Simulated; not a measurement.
Reactions of `C=C([SiH3])C[SiH3]`.

Program: an electronic-structure code. Geometries: PBE0-D4/def2-TZVP. ΔE: electronic, gas phase. CCSD(T)/CBS adds triple-zeta CCSD(T) − MP2 to the extrapolated MP2 energy (def2 sets, frozen cores). This one scheme is used for every species. Triplets are unrestricted, without spin–orbit coupling. Each species was taken in one conformer, which may not be the lowest.

Task: Order these by ΔE at CCSD(T)/CBS, lowest first. (Best estimate.)
A. `C=C([SiH3])C[SiH3]` → `C=C([SiH3])[SiH3]` + `[CH2]` (triplet)
B. `C=C([SiH3])C[SiH3]` → `[SiH3]CC1C[SiH2]1`
C. `C=C([SiH3])C[SiH3]` + `N=CCF` → `FC/C=N\[SiH3]` + `C=C(C)[SiH3]`
D. `C=C([SiH3])C[SiH3]` → `CC1([SiH3])C[SiH2]1`
E. `C=C([SiH3])C[SiH3]` + CH₃NH₂ → `C=C([SiH3])NC` + `C[SiH3]`
F. `C=C([SiH3])C[SiH3]` → `C=CC[SiH3]` + `[SiH2]`
G. `C=C([SiH3])C[SiH3]` + `C=C(C)[SiH2]F` → `C=C(C)[SiH2][SiH3]` + `C=C([SiH3])CF`
H. `C=C([SiH3])C[SiH3]` + H–F → `C=C([SiH3])CF` + SiH₄

Result: C (-0.30 eV), E (+0.01 eV), D (+0.27 eV), B (+0.46 eV), H (+0.85 eV), G (+2.21 eV), F (+2.41 eV), A (+4.50 eV).

Largest T1 diagnostic: 0.014, for `[SiH2]`.

Wall-clock times of runs on species here (2 to 15 atoms): PBE0-D4/def2-TZVP relaxation (18 runs), 0.76 to 82 s each; PBE0-D4/def2-TZVP vibrational analysis (12 runs), 0.9 s to 6 min each. They ran on 2 to 4 threads of various AMD EPYC, Arm Neoverse and Intel Xeon processors (where recorded). Some hosts were shared with other jobs. The program was a development build.
